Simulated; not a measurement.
Ideal-gas functions of ClFH4OSi2, SMILES `O[SiH](Cl)[SiH2]F` at 600 K and 1 bar, from a frequency run at PBE0-D4/def2-TZVP.

Molar mass 130.65 g/mol, point group C1 (symmetry number 1), electronic degeneracy 1, moments of inertia 156.776, 346.131, 409.948 u Å². Harmonic wavenumbers (cm⁻¹, unscaled): 30, 92, 120, 218, 303, 308, 402, 496, 549, 722, 762, 787, 844, 857, 894, 931, 947, 2217, 2234, 2250, 3908.

Use S(trans) = R[1.5 ln M + 2.5 ln T − 1.1517]; rotational temperatures θ = 24.2544 K / I; S(rot) = R[ln(√π/σ · √(T³/θAθBθC)) + 1.5]; for each mode x = 1.438777 ν̃/T, S = R[x/(eˣ − 1) − ln(1 − e⁻ˣ)] and H = RT x/(eˣ − 1); 1 cm⁻¹ = 0.0119627 kJ/mol; R = 8.31446 J/(mol·K).

**Question.** By hand: the entropy, in J/(mol·K).

**Answer.** Translation 184.2. Rotation: θ = 0.1547, 0.0701, 0.0592 K, giving 127.6. Vibration, mode by mode: 30.20, 20.90, 18.70, 13.80, 11.15, 11.02, 8.93, 7.35, 6.60, 4.72, 4.37, 4.17, 3.74, 3.65, 3.40, 3.17, 3.08, 0.26, 0.25, 0.24, 0.01, in all 159.7. Electronic 0.0. Sum 471.5 J/(mol·K).

**Question.** By hand: H − E and G − E in kJ/mol, counted from the electronic energy.

**Answer.** Zero-point energy ½ × 19871 × 0.0119627 = 118.9; thermal vibration 44.9; translation, rotation and pV give 4 RT = 20.0. H − E = 183.8 kJ/mol, and G − E = 183.8 − 600 × 471.5/1000 = -99.1 kJ/mol.

Vibration gives 34 % of the entropy, 69.8 J/(mol·K) of it from the modes under 150 cm⁻¹: soft modes count most, and the harmonic formula is weakest for them. The sum counts one conformer and one mirror image; others add a mixing term.

Wall-clock times of runs on this molecule (9 atoms): PBE0-D4/def2-TZVP relaxation, 70 s; PBE0-D4/def2-TZVP vibrational analysis, 93 s. They ran on 4 threads of Intel Xeon Platinum 8488C. The hosts were shared with other jobs. The program was a development build.
